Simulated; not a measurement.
Pd V, configuration [Kr] 4d6. Calculated with a radial shooting solver on a logarithmic mesh with Libxc functionals: scalar-relativistic Kohn-Sham, BLYP, spin-polarised, spherical densities, point nucleus; open shells are filled with parallel spins first (spin-orbit coupling, left out, can overturn this in heavy ions).

Normalised radial functions P(r) = r R(r), r in bohr:

r,4s down,4p up,4d down
0.002097,0.0854,0.0027,0.0000
0.002731,0.1061,0.0043,0.0000
0.003556,0.1306,0.0069,0.0000
0.00463,0.1586,0.0110,0.0001
0.006029,0.1891,0.0175,0.0002
0.007788,0.2192,0.0273,0.0004
0.01014,0.2469,0.0427,0.0009
0.01321,0.2648,0.0660,0.0019
0.0172,0.2637,0.1000,0.0039
0.02239,0.2317,0.1474,0.0078
0.02916,0.1568,0.2093,0.0155
0.03796,0.0317,0.2824,0.0299
0.04904,-0.1304,0.3525,0.0545
0.06386,-0.3073,0.3999,0.0972
0.08315,-0.4286,0.3838,0.1637
0.1083,-0.4073,0.2619,0.2564
0.141,-0.1817,0.0164,0.3661
0.1836,0.2101,-0.3055,0.4623
0.239,0.5807,-0.5681,0.4915
0.3088,0.6588,-0.5917,0.3964
0.4021,0.2846,-0.2677,0.1368
0.5236,-0.4170,0.3235,-0.2523
0.6817,-1.0369,0.8949,-0.6544
0.8877,-1.2065,1.1408,-0.9173
1.156,-0.9160,0.9746,-0.9434
1.505,-0.4768,0.5919,-0.7618
1.944,-0.1732,0.2600,-0.4955
2.532,-0.0385,0.0739,-0.2443
3.297,-0.0048,0.0125,-0.0853
4.293,-0.0003,0.0011,-0.0186

4s down: eigenvalue -140.91 eV, 3 radial nodes at r = 0.0401, 0.161, 0.451 bohr, <r> = 0.931 bohr, 90 % of the charge inside 1.35 bohr. 4p up: eigenvalue -109.38 eV, 2 radial nodes at r = 0.143, 0.457 bohr, <r> = 1.01 bohr, 90 % of the charge inside 1.49 bohr. 4d down: eigenvalue -55.151 eV, 1 radial node at r = 0.444 bohr, <r> = 1.26 bohr, 90 % of the charge inside 1.95 bohr.

Run time: the calculation behind this took 0.26 s (wall time) on one thread (processor not recorded).
